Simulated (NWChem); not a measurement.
Species: GaNH3Cl3; SMILES of its parts N.[Cl][Ga]([Cl])[Cl]

```xyz
8

Ga     0.0000     0.0000    -0.0417
Cl     0.1686    -2.1222     0.3455
Cl    -1.9222     0.9150     0.3455
Cl     1.7535     1.2071     0.3455
N      0.0000     0.0000    -2.1117
H      0.7901     0.5440    -2.4637
H     -0.8662     0.4123    -2.4637
H      0.0761    -0.9563    -2.4637
```
Atoms are numbered in this order, from 1.

Computed with NWChem. All runs use the structure optimised with PBE0/def2-SVP. Static field.

Q: Predict the results for PBE/def2-SVPD. Quantities: isotropic polarisability (bohr³); anisotropy (bohr³).

A: The isotropic polarisability (bohr³) comes out as 84.1 and the anisotropy (bohr³) is 11.6.
